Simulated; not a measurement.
Values are calculated unless marked as measured or tabulated.
Ti, configuration [Ar] 3d3 4s1 (not the ground configuration).

Level of theory: scalar-relativistic Kohn-Sham, PBE, spin-unpolarised, spherical densities, finite nucleus; Fermi nuclear charge, rms radius 3.5921 fm (a radial shooting solver on a logarithmic mesh with Libxc functionals).

Energy parts (hartree):
part                       energy
total                  -853.52200
kinetic                 860.69202
electron-nucleus      -2031.57292
Hartree                 359.40876
exchange-correlation    -42.04987

Orbitals (lengths in bohr, moments of r in powers of bohr):
| orbital | occ. | eigenvalue (hartree) | <r^2> |
|---|---|---|---|
| 1s | 2 | -178.8105 | 0.006513 |
| 2s | 2 | -19.59388 | 0.1248 |
| 2p | 6 | -16.19009 | 0.1036 |
| 3s | 2 | -2.18005 | 1.186 |
| 3p | 6 | -1.31214 | 1.427 |
| 4s | 1 | -0.13705 | 16.28 |
| 3d | 3 | -0.07039 | 5.604 |
| 4p | 0 | -0.04106 | 35.37 |

The highest occupied level is 3d at -1.915 eV. The density falls to 0.001 e/bohr^3 at r = 4.70 bohr. The electron density at the nucleus is 8541 e/bohr^3 (large components only). Summed over all electrons, <r^2> = 44.91 bohr^2, which gives a Langevin (diamagnetic) susceptibility term of -35.6 x 10^-6 cm^3/mol.

The calculation behind this needed 0.09 s of wall time on one thread (processor not recorded).
